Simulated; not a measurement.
Values are calculated unless marked as measured or tabulated.
The astatine ion At4+, 81 electrons, occupied as [Xe] 4f14 5d9 6s2 6p2 (not the ground configuration). Code: a radial shooting solver on a logarithmic mesh with Libxc functionals. Model: scalar-relativistic Kohn-Sham, PBE, spin-polarised, spherical densities, finite nucleus; open shells are filled with parallel spins first (spin-orbit coupling, left out, can overturn this in heavy ions); Fermi nuclear charge, rms radius 5.5391 fm.

Local quantities along the radius. ELF = 1/(1 + alpha^2) is the electron localisation function; alpha = (tau - tau_W)/tau_unif compares the Pauli kinetic energy density with that of the uniform gas (summed over spins). tau is taken from the large components.

r (bohr)	ELF	alpha
0.0005893	1.000	0.01943
0.0007923	1.000	0.02065
0.001065	0.999	0.02252
0.001432	0.999	0.02537
0.001925	0.999	0.02978
0.002589	0.999	0.03683
0.00348	0.998	0.04870
0.004679	0.995	0.07009
0.006291	0.988	0.1121
0.008458	0.960	0.2033
0.01137	0.852	0.4162
0.01541	0.557	0.8910
0.02072	0.341	1.391
0.02786	0.432	1.147
0.03745	0.679	0.6872
0.05036	0.728	0.6109
0.0677	0.484	1.033
0.09102	0.370	1.306
0.1224	0.650	0.7333
0.1645	0.646	0.7397
0.2212	0.296	1.543
0.2974	0.580	0.8513
0.3999	0.700	0.6547
0.5376	0.386	1.260
0.7228	0.450	1.106
0.9718	0.650	0.7337
1.307	0.440	1.128
1.757	0.435	1.139
2.362	0.627	0.7717
3.175	0.410	1.200
4.269	0.038	5.058
5.739	0.000	58.80

On this mesh the ELF has minima near r = 0.021, 0.078, 0.22, 0.63, 1.5 bohr, which separate the shells, and maxima near 0.043 (0.74), 0.14 (0.71), 0.35 (0.71), 0.97 (0.65), 2.4 (0.63).

Self-consistent cycle (total energy in hartree, residual of the potential): 1: -22819.67683, 3e+01; 2: -22847.78108, 1e+01; 3: -22855.16117, 1e+00; 4: -22854.96053, 1e+00; 5: -22855.02392, 3e-02; 6: -22855.03096, 1e-02; 7: -22855.03102, 5e-03; 8: -22855.03105, 1e-03; 9: -22855.03106, 4e-05; 10: -22855.03106, 2e-05; 11: -22855.03106, 8e-06; 12: -22855.03106, 1e-06; 13: -22855.03106, 3e-08; 14: -22855.03106, 1e-08.

The calculation behind this needed 0.4 s of wall time on one thread of Arm Neoverse N1. The host was shared, so the time is rough.
